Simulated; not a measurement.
The numbers are results of CAM-B3LYP-D3(BJ)/def2-SVP // PBE-D3(BJ)/def2-SVP, not measurements. Isolated molecules, 0 K electronic values unless said otherwise. One relaxed conformer stands for a flexible species; it need not be the lowest.  In the def2 sets, heavy atoms carry core potentials.

Reference species: football cage [(HSn)11(tert-butylSn)O14(OH)6]2+, five-coordinate site (charge +2, multiplicity 1).

```yaml
HOMO–LUMO gap: 7.35 eV
HOMO: -13.69 eV
LUMO: -6.34 eV
```

Changed species: football cage [(HSn)11(allylSn)O14(OH)6]2+, five-coordinate site (Y = allyl; the reference has Y = tert-butyl).

### Question
What does the change do to the HOMO–LUMO gap, HOMO and LUMO?

### Answer
the HOMO–LUMO gap falls by 0.76 eV, to 6.59 eV; the HOMO increases by 0.70 eV, to -12.99 eV; the LUMO drops by 0.06 eV, to -6.40 eV.
